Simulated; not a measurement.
Reactions of AlH5SSi (`[AlH2][S][SiH3]`).

Program: an electronic-structure code. Geometries: PBE0-D4/def2-TZVP. ΔE: electronic, gas phase. CCSD(T)/CBS adds triple-zeta CCSD(T) − MP2 to the extrapolated MP2 energy (def2 sets, frozen cores). This one scheme is used for every species. Functionals use def2-TZVPP. def2 core potentials past Kr. For Ga, In, Se, Te outer-core shells are correlated without core-valence functions, which leaves a few kJ/mol of doubt a bond. Scalar relativity is left out up to krypton. One conformer a species, not always the lowest. Close contacts that the SMILES don't draw, and that count in the energies: S···Al 2.54 Å in `[AlH2][O]CS`.

```json
{"reaction": "`[AlH2][S][SiH3]` + `CC1C[SiH2]1` → `CC1([SiH3])C[SiH2]1` + `[AlH2][SH]`", "HF/CBS(def2) (eV)": "0.64", "MP2/CBS(def2) (eV)": "0.52", "ωB97M-V (eV)": "0.52", "r2SCAN-D4 (eV)": "0.56"}
{"reaction": "`[AlH2][S][SiH3]` + `OCS` → `[AlH2][O]CS` + `[SiH3]S`", "HF/CBS(def2) (eV)": "-0.31", "MP2/CBS(def2) (eV)": "-0.37", "ωB97M-V (eV)": "-0.42", "r2SCAN-D4 (eV)": "-0.48"}
{"reaction": "`[AlH2][S][SiH3]` + `CB[TeH]` → `CB[Te][AlH2]` + `[SiH3]S`", "HF/CBS(def2) (eV)": "0.17", "MP2/CBS(def2) (eV)": "0.15", "ωB97M-V (eV)": "0.22", "r2SCAN-D4 (eV)": "0.23"}
{"reaction": "`[AlH2][S][SiH3]` + `C[O][In]([OH])[OH]` → `C[O][In]([OH])[O][SiH3]` + `[AlH2][SH]`", "HF/CBS(def2) (eV)": "-0.65", "MP2/CBS(def2) (eV)": "-0.39", "ωB97M-V (eV)": "-0.42", "r2SCAN-D4 (eV)": "-0.39"}
{"reaction": "`[AlH2][S][SiH3]` + `CNCF` → `CN([SiH3])CF` + `[AlH2][SH]`", "HF/CBS(def2) (eV)": "0.19", "MP2/CBS(def2) (eV)": "0.23", "ωB97M-V (eV)": "0.20", "r2SCAN-D4 (eV)": "0.25"}
{"reaction": "`[AlH2][S][SiH3]` + `N[SiH2][SeH]` → `N[SiH2][Se][SiH3]` + `[AlH2][SH]`", "HF/CBS(def2) (eV)": "-0.02", "MP2/CBS(def2) (eV)": "-0.08", "ωB97M-V (eV)": "-0.06", "r2SCAN-D4 (eV)": "-0.06"}
{"reaction": "`[AlH2][S][SiH3]` + `N[Si]1(Cl)CO1` → `[AlH2][NH][Si]1(Cl)CO1` + `[SiH3]S`", "HF/CBS(def2) (eV)": "0.21", "MP2/CBS(def2) (eV)": "0.24", "ωB97M-V (eV)": "0.21", "r2SCAN-D4 (eV)": "0.24"}
{"reaction": "`[AlH2][S][SiH3]` + `BN` → `B[NH][AlH2]` + `[SiH3]S`", "HF/CBS(def2) (eV)": "0.39", "MP2/CBS(def2) (eV)": "0.50", "ωB97M-V (eV)": "0.47", "r2SCAN-D4 (eV)": "0.52"}
{"reaction": "`[AlH2][S][SiH3]` + `C1[SiH2][SiH2]1` → `[AlH2][SiH]1C[SiH2]1` + `[SiH3]S`", "HF/CBS(def2) (eV)": "1.21", "MP2/CBS(def2) (eV)": "0.86", "ωB97M-V (eV)": "0.80", "r2SCAN-D4 (eV)": "0.70"}
{"reaction": "`[AlH2][S][SiH3]` + `[OH][GaH2]` → `[SiH3][O][GaH2]` + `[AlH2][SH]`", "HF/CBS(def2) (eV)": "-0.68", "MP2/CBS(def2) (eV)": "-0.37", "ωB97M-V (eV)": "-0.42", "r2SCAN-D4 (eV)": "-0.38"}
```

Question: Give the CCSD(T)/CBS values in the same order. (Best estimate.)

Answer: Computed: 0.52, -0.38, 0.19, -0.43, 0.21, -0.07, 0.22, 0.48, 0.78, -0.41 eV.

Largest T1 diagnostic: 0.017, for `C[O][In]([OH])[OH]`.

Wall times of runs on species here (5 to 15 atoms): PBE0-D4/def2-TZVPP single point (23 runs), 0.65 to 12 s each on 2 to 4 threads; r2SCAN-D4/def2-TZVPP single point (23 runs), 1.1 to 15 s each on 2 to 4 threads; B97M-V/def2-TZVPP single point (17 runs), 1.8 to 25 s each on 2 to 4 threads; PBE0-D4/def2-TZVP relaxation (23 runs), 3.3 s to 2.7 min each on 2 to 4 threads, plus one NVIDIA H100 GPU for 2 of the runs; CCSD(T)/def2-TZVPP single point (23 runs), 2.1 s to 10 min each on 2 to 4 threads, plus one NVIDIA H100 GPU for 2 of the runs; PBE0-D4/def2-TZVP vibrational analysis (16 runs), 9 s to 6.6 min each on 2 to 4 threads. They ran on various AMD EPYC, Arm Neoverse and Intel Xeon processors (where recorded). Some hosts and some GPUs were shared with other jobs. The program was a development build.
